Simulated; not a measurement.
Rf IV, configuration [Xe] 4f14 5d10 5f14 6s1 6p6 6d2 (not the ground configuration).

Method: non-relativistic Kohn-Sham, PBE, spin-polarised, spherical densities, point nucleus; open shells are filled with parallel spins first (spin-orbit coupling, left out, can overturn this in heavy ions); relativity is left out, which matters for an element this heavy; computed with a radial shooting solver on a logarithmic mesh with Libxc functionals.

Energy parts (eV):
| part | energy |
|---|---|
| total | -934398.56 |
| kinetic | 934234.20 |
| electron-nucleus | -2214596.38 |
| Hartree | 360450.37 |
| exchange-correlation | -14486.76 |

Orbitals (lengths in bohr, moments of r in powers of bohr; <r^-3> diverges for s and p1/2):
1s up: occ. 1; eigenvalue (eV) -129613.3; <r^2> 0.0002819
1s down: occ. 1; eigenvalue (eV) -129613.3; <r^2> 0.0002819
2s up: occ. 1; eigenvalue (eV) -23064.73; <r^2> 0.004288
2s down: occ. 1; eigenvalue (eV) -23064.64; <r^2> 0.004288
2p up: occ. 3; eigenvalue (eV) -22408.84; <r^-3> 41270; <r^2> 0.003138
2p down: occ. 3; eigenvalue (eV) -22408.75; <r^-3> 41270; <r^2> 0.003138
3s up: occ. 1; eigenvalue (eV) -6066.459; <r^2> 0.02536
3s down: occ. 1; eigenvalue (eV) -6066.414; <r^2> 0.02536
3p up: occ. 3; eigenvalue (eV) -5736.597; <r^-3> 9592; <r^2> 0.02299
3p down: occ. 3; eigenvalue (eV) -5736.551; <r^-3> 9592; <r^2> 0.02299
3d up: occ. 5; eigenvalue (eV) -5120.093; <r^-3> 1770; <r^2> 0.01719
3d down: occ. 5; eigenvalue (eV) -5120.030; <r^-3> 1770; <r^2> 0.01719
4s up: occ. 1; eigenvalue (eV) -1647.116; <r^2> 0.1091
4s down: occ. 1; eigenvalue (eV) -1647.026; <r^2> 0.1091
4p up: occ. 3; eigenvalue (eV) -1488.098; <r^-3> 2631; <r^2> 0.1081
4p down: occ. 3; eigenvalue (eV) -1488.004; <r^-3> 2631; <r^2> 0.1081
4d up: occ. 5; eigenvalue (eV) -1189.795; <r^-3> 453.4; <r^2> 0.1041
4d down: occ. 5; eigenvalue (eV) -1189.693; <r^-3> 453.4; <r^2> 0.1041
4f up: occ. 7; eigenvalue (eV) -771.1383; <r^-3> 124.8; <r^2> 0.09131
4f down: occ. 7; eigenvalue (eV) -771.0462; <r^-3> 124.8; <r^2> 0.09130
5s up: occ. 1; eigenvalue (eV) -388.1046; <r^2> 0.4333
5s down: occ. 1; eigenvalue (eV) -387.9226; <r^2> 0.4332
5p up: occ. 3; eigenvalue (eV) -321.6501; <r^-3> 691.9; <r^2> 0.4628
5p down: occ. 3; eigenvalue (eV) -321.4623; <r^-3> 691.9; <r^2> 0.4625
5d up: occ. 5; eigenvalue (eV) -202.6199; <r^-3> 103.2; <r^2> 0.5444
5d down: occ. 5; eigenvalue (eV) -202.3857; <r^-3> 103.3; <r^2> 0.5432
5f up: occ. 7; eigenvalue (eV) -57.9588; <r^-3> 18.01; <r^2> 0.9121
5f down: occ. 7; eigenvalue (eV) -57.3773; <r^-3> 18.22; <r^2> 0.8968
6s up: occ. 1; eigenvalue (eV) -76.4798; <r^2> 2.141
6s down: occ. 0; eigenvalue (eV) -74.6493; <r^2> 2.126
6p up: occ. 3; eigenvalue (eV) -57.3001; <r^-3> 108.1; <r^2> 2.626
6p down: occ. 3; eigenvalue (eV) -55.3160; <r^-3> 109.8; <r^2> 2.617
6d up: occ. 2; eigenvalue (eV) -29.0934; <r^-3> 9.622; <r^2> 4.696
6d down: occ. 0; eigenvalue (eV) -27.1016; <r^-3> 9.447; <r^2> 4.813

The highest occupied level is 6d up at -29.093 eV. The configuration is held as typed, so some empty levels lie below it. Spin moment in Bohr magnetons: 3. The density falls to 0.001 e/bohr^3 at r = 3.59 bohr. Summed over all electrons, <r^2> = 52.58 bohr^2, which gives a Langevin (diamagnetic) susceptibility term of -41.6 x 10^-6 cm^3/mol. The spin density at the nucleus is 138.3 e/bohr^3 (1s 0.2, 2s 0.0, 3s 0.0, 4s 0.0, 5s 0.2, 6s 137.8). Virial ratio -V/T = 2.00018.

Cost: the run behind this took 0.29 s of wall time on one thread (processor not recorded).
